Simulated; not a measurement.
Molecular dynamics of LiOs₁₂

Input:

```yaml
accuracy: low
crystal:
  lattice:
    - [5.48, 0.0, 0.0]
    - [-4.11, 7.118729, 0.0]
    - [0.0, 0.0, 4.32646]
  atoms:
    - { symbol: Os, position: [-0.02329305, -0.00908017, -0.02378158] }
    - { symbol: Os, position: [0.15499428, 0.22939393, 0.52476375] }
    - { symbol: Os, position: [0.00647717, 0.34002503, 0.01325217] }
    - { symbol: Os, position: [0.16665937, 0.55681656, 0.48875707] }
    - { symbol: Os, position: [-0.00060974, 0.66666129, 0.01280526] }
    - { symbol: Os, position: [0.15196933, 0.87060279, 0.52473357] }
    - { symbol: Os, position: [0.51125591, -0.00760559, -0.02509965] }
    - { symbol: Os, position: [0.69215078, 0.23238006, 0.52686075] }
    - { symbol: Os, position: [0.51458774, 0.35272886, -0.02522905] }
    - { symbol: Os, position: [0.66829349, 0.55607577, 0.48741365] }
    - { symbol: Os, position: [0.50103205, 0.66622137, 0.01189467] }
    - { symbol: Os, position: [0.66183305, 0.88320723, 0.48776896] }
    - { symbol: Li, position: [0.33640852, 0.11267645, 0.25057913] }
basis:
  ecutwfc: 420.0
kpoints:
  mp_grid: { grid: [2, 2, 3] }
hamiltonian:
  xc: lda
scf:
  occupations: { method: fermi_dirac, width: 0.05 }
  lower_state_search: "off"
  max_iter: 65
md:
  timestep: 10
  n_steps: 200
  ensemble: nvt_nose_hoover
  temperature: 1500.0
  initial_velocities: maxwell_boltzmann
  seed: 705950
  nose_hoover: { tau: 100.0, chain_length: 3 }
```

Launched with:

```bash
$ dft run input.yaml --threads 2 --pin off --max-ram 5120MiB --backend cpu --events-out ev --progress --plain --runs-dir out
```

It starts from a relaxed structure.

Output, in part (step lines):

```
md step     0: t =     0.00 fs  T =  1500.0 K  F+E_penalty+E_count = -133618.15024902 eV  E_kin = 2.326680 eV  conserved = -133615.82356904 eV  (8 SCF iters)
md step     1: t =    10.00 fs  T =  1343.5 K  F+E_penalty+E_count = -133617.85570854 eV  E_kin = 2.083863 eV  conserved = -133615.77239060 eV  (7 SCF iters)
md step     2: t =    20.00 fs  T =  1011.3 K  F+E_penalty+E_count = -133617.35855456 eV  E_kin = 1.568587 eV  conserved = -133615.79508706 eV  (8 SCF iters)
md step     3: t =    30.00 fs  T =   603.5 K  F+E_penalty+E_count = -133616.67774296 eV  E_kin = 0.936099 eV  conserved = -133615.75781294 eV  (7 SCF iters)
md step     4: t =    40.00 fs  T =   310.0 K  F+E_penalty+E_count = -133616.18548037 eV  E_kin = 0.480920 eV  conserved = -133615.73523834 eV  (8 SCF iters)
md step     5: t =    50.00 fs  T =   247.9 K  F+E_penalty+E_count = -133616.11045819 eV  E_kin = 0.384492 eV  conserved = -133615.77294675 eV  (7 SCF iters)
md step     6: t =    60.00 fs  T =   362.6 K  F+E_penalty+E_count = -133616.22847617 eV  E_kin = 0.562384 eV  conserved = -133615.73993121 eV  (7 SCF iters)
md step     7: t =    70.00 fs  T =   595.4 K  F+E_penalty+E_count = -133616.57937398 eV  E_kin = 0.923483 eV  conserved = -133615.78361155 eV  (7 SCF iters)
[... lines left out ...]
md step   199: t =  1990.00 fs  T =  1287.8 K  F+E_penalty+E_count = -133615.28782385 eV  E_kin = 1.997534 eV  conserved = -133615.51958509 eV  (8 SCF iters)
md step   200: t =  2000.00 fs  T =  1433.6 K  F+E_penalty+E_count = -133615.62968313 eV  E_kin = 2.223732 eV  conserved = -133615.57980148 eV  (8 SCF iters)
```

The steps, from the saved trajectory:

```json
{"time (fs)": "0", "T (K)": "1500", "potential energy less start (eV)": "0.000", "conserved less start (meV/atom)": "0.00"}
{"time (fs)": "60", "T (K)": "363", "potential energy less start (eV)": "1.922", "conserved less start (meV/atom)": "6.43"}
{"time (fs)": "120", "T (K)": "1183", "potential energy less start (eV)": "1.247", "conserved less start (meV/atom)": "5.04"}
{"time (fs)": "180", "T (K)": "899", "potential energy less start (eV)": "2.128", "conserved less start (meV/atom)": "7.03"}
{"time (fs)": "240", "T (K)": "1584", "potential energy less start (eV)": "1.552", "conserved less start (meV/atom)": "6.19"}
{"time (fs)": "300", "T (K)": "955", "potential energy less start (eV)": "3.096", "conserved less start (meV/atom)": "11.61"}
{"time (fs)": "360", "T (K)": "1571", "potential energy less start (eV)": "2.742", "conserved less start (meV/atom)": "13.63"}
{"time (fs)": "420", "T (K)": "1700", "potential energy less start (eV)": "2.875", "conserved less start (meV/atom)": "11.87"}
{"time (fs)": "480", "T (K)": "1811", "potential energy less start (eV)": "2.847", "conserved less start (meV/atom)": "9.72"}
{"time (fs)": "540", "T (K)": "1598", "potential energy less start (eV)": "2.950", "conserved less start (meV/atom)": "8.20"}
{"time (fs)": "600", "T (K)": "1456", "potential energy less start (eV)": "2.541", "conserved less start (meV/atom)": "11.11"}
{"time (fs)": "660", "T (K)": "1013", "potential energy less start (eV)": "2.353", "conserved less start (meV/atom)": "9.03"}
{"time (fs)": "720", "T (K)": "1533", "potential energy less start (eV)": "1.377", "conserved less start (meV/atom)": "8.90"}
{"time (fs)": "780", "T (K)": "967", "potential energy less start (eV)": "2.270", "conserved less start (meV/atom)": "9.85"}
{"time (fs)": "840", "T (K)": "1612", "potential energy less start (eV)": "1.497", "conserved less start (meV/atom)": "4.76"}
{"time (fs)": "900", "T (K)": "1231", "potential energy less start (eV)": "2.416", "conserved less start (meV/atom)": "6.54"}
{"time (fs)": "960", "T (K)": "1723", "potential energy less start (eV)": "2.010", "conserved less start (meV/atom)": "7.23"}
{"time (fs)": "1020", "T (K)": "1291", "potential energy less start (eV)": "2.837", "conserved less start (meV/atom)": "11.59"}
{"time (fs)": "1080", "T (K)": "2176", "potential energy less start (eV)": "1.703", "conserved less start (meV/atom)": "19.08"}
{"time (fs)": "1140", "T (K)": "1583", "potential energy less start (eV)": "2.403", "conserved less start (meV/atom)": "14.98"}
{"time (fs)": "1200", "T (K)": "1300", "potential energy less start (eV)": "2.816", "conserved less start (meV/atom)": "18.90"}
{"time (fs)": "1260", "T (K)": "1662", "potential energy less start (eV)": "2.239", "conserved less start (meV/atom)": "23.11"}
{"time (fs)": "1320", "T (K)": "1836", "potential energy less start (eV)": "1.536", "conserved less start (meV/atom)": "15.41"}
{"time (fs)": "1380", "T (K)": "714", "potential energy less start (eV)": "2.477", "conserved less start (meV/atom)": "17.89"}
{"time (fs)": "1440", "T (K)": "1098", "potential energy less start (eV)": "1.514", "conserved less start (meV/atom)": "16.86"}
{"time (fs)": "1500", "T (K)": "754", "potential energy less start (eV)": "2.023", "conserved less start (meV/atom)": "19.19"}
{"time (fs)": "1560", "T (K)": "1275", "potential energy less start (eV)": "1.527", "conserved less start (meV/atom)": "15.32"}
{"time (fs)": "1620", "T (K)": "1344", "potential energy less start (eV)": "2.066", "conserved less start (meV/atom)": "15.38"}
{"time (fs)": "1680", "T (K)": "1679", "potential energy less start (eV)": "2.011", "conserved less start (meV/atom)": "17.97"}
{"time (fs)": "1740", "T (K)": "1498", "potential energy less start (eV)": "2.470", "conserved less start (meV/atom)": "18.81"}
{"time (fs)": "1800", "T (K)": "1299", "potential energy less start (eV)": "2.927", "conserved less start (meV/atom)": "24.26"}
{"time (fs)": "1860", "T (K)": "2180", "potential energy less start (eV)": "1.642", "conserved less start (meV/atom)": "15.58"}
{"time (fs)": "1920", "T (K)": "1852", "potential energy less start (eV)": "2.286", "conserved less start (meV/atom)": "25.46"}
{"time (fs)": "1980", "T (K)": "1235", "potential energy less start (eV)": "3.071", "conserved less start (meV/atom)": "29.38"}
```

All steps were run. The conserved energy wandered by up to 30.2 meV per atom (net 18.8 meV per atom), which is poor conservation. A run of 2 ps of so small a system gives no equilibrium averages. Limits of this set-up: coarse k mesh, a small cell, in which the defect meets its images, a typed lattice constant that wasn't relaxed here, low accuracy level.

Mean squared displacements from the first frame to the last, about the centre of mass: Os 0.03 Å², Li 0.02 Å².

Last frame:

```xyz
13
Lattice="5.4800 0.0000 0.0000 -4.1100 7.1187 0.0000 0.0000 0.0000 4.3265" Properties=species:S:1:pos:R:3
Os -0.063 0.065 -0.067
Os -0.142 1.572 2.121
Os -1.292 2.520 0.085
Os -1.399 3.972 2.303
Os -2.724 4.496 0.205
Os -2.747 6.159 2.233
Os 2.986 -0.009 -0.129
Os 2.829 1.638 2.237
Os 1.448 2.377 -0.191
Os 1.181 4.015 2.179
Os -0.123 4.877 0.008
Os 0.057 6.318 2.011
Li 1.423 0.679 1.124
```

Time of the run: 12 min on 2 threads of Intel(R) Xeon(R) Platinum 8488C (Sapphire Rapids) (shared host), peak memory 0.67 GiB.
